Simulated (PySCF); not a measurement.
## Choosing a basis for TDDFT

Compound: C4H8BF.
Structure used (PBE0-D3(BJ)/def2-SVP), in Å, numbered top down from 1:
```
atom  x, y, z in Å
C1    -1.2118   -0.9756    0.1831
B2    -0.2707    0.2686   -0.0197
C3    -0.8341    1.7300   -0.1881
C4     1.2833    0.1074   -0.0647
C5     1.9819   -1.0227    0.0868
F6     1.4250   -2.2073    0.3037
H7    -2.2835   -0.7323    0.1537
H8    -1.0007   -1.7555   -0.5681
H9    -0.9885   -1.4594    1.1504
H10   -1.9271    1.8178   -0.1114
H11   -0.3722    2.4078    0.5520
H12   -0.5229    2.1296   -1.1710
H13    1.9181    0.9862   -0.2281
H14    3.0754   -1.1036    0.0543
```

TDDFT with PBE0 (PySCF), vertical singlets, core orbitals frozen in the response, spherical d and f functions. Isolated species at its PBE0-D3(BJ)/def2-SVP geometry, gas phase.

```json
{"basis": "6-31G*", "functions": "100", "diffuse": "no", "S1 (eV)": "5.73", "S2 (eV)": "5.92", "S3 (eV)": "6.02", "S4 (eV)": "7.85", "S5 (eV)": "8.08", "LUMO (eV)": "-0.95", "α (au)": "54.4"}
{"basis": "6-31+G*", "functions": "124", "diffuse": "yes", "S1 (eV)": "5.65", "S2 (eV)": "5.87", "S3 (eV)": "5.97", "S4 (eV)": "6.82", "S5 (eV)": "7.43", "LUMO (eV)": "-1.29", "α (au)": "62.1"}
{"basis": "def2-SVP", "functions": "124", "diffuse": "no", "S1 (eV)": "5.68", "S2 (eV)": "5.87", "S3 (eV)": "6.00", "S4 (eV)": "7.76", "S5 (eV)": "7.96", "LUMO (eV)": "-1.21", "α (au)": "56.4"}
{"basis": "def2-SVPD", "functions": "187", "diffuse": "yes", "S1 (eV)": "5.63", "S2 (eV)": "5.83", "S3 (eV)": "5.94", "S4 (eV)": "7.18", "S5 (eV)": "7.73", "LUMO (eV)": "-1.39", "α (au)": "66.0"}
{"basis": "aug-cc-pVDZ", "functions": "210", "diffuse": "yes", "S1 (eV)": "5.62", "S2 (eV)": "5.81", "S3 (eV)": "5.89", "S4 (eV)": "6.69", "S5 (eV)": "7.26", "LUMO (eV)": "-1.36", "α (au)": "67.4"}
{"basis": "def2-TZVP", "functions": "234", "diffuse": "no", "S1 (eV)": "5.65", "S2 (eV)": "5.83", "S3 (eV)": "5.92", "S4 (eV)": "7.63", "S5 (eV)": "7.76", "LUMO (eV)": "-1.32", "α (au)": "63.8"}
{"basis": "def2-TZVPD", "functions": "297", "diffuse": "yes", "S1 (eV)": "5.63", "S2 (eV)": "5.82", "S3 (eV)": "5.90", "S4 (eV)": "6.86", "S5 (eV)": "7.53", "LUMO (eV)": "-1.36", "α (au)": "67.3"}
```

Question: Compare the sets with the largest diffuse one.

Answer: States are compared by their number. Against the largest diffuse basis here (def2-TZVPD, itself not a converged limit), sets without diffuse functions differ by up to 0.10 eV in S1 and 0.55 eV in S5; the smaller diffuse sets differ by up to 0.02 and 0.27 eV. State by state, the largest deviation of a set without diffuse functions is S1 0.10, S2 0.11, S3 0.12, S4 0.99, S5 0.55 eV. The same number needn't mean the same state in each row. Against def2-TZVPD the polarisability deviates by -19% in 6-31G*, -8% in 6-31+G*, -16% in def2-SVP, -2% in def2-SVPD, 0% in aug-cc-pVDZ, -5% in def2-TZVP. A single + in a Pople set puts diffuse functions on heavy atoms only.

Wall time of the runs with 14 atoms in the input: TDDFT PBE0/def2-SVP, 12 s; TDDFT PBE0/6-31+G*, 12 s; TDDFT PBE0/6-31G*, 18 s; TDDFT PBE0/aug-cc-pVDZ, 26 s; TDDFT PBE0/def2-TZVP, 29 s; TDDFT PBE0/def2-TZVPD, 43 s; TDDFT PBE0/def2-SVPD, 5.4 min. They ran on one thread of Arm Neoverse N1 or Intel Xeon Platinum 8488C. This isn't a like-for-like benchmark. The hosts were shared with other jobs.
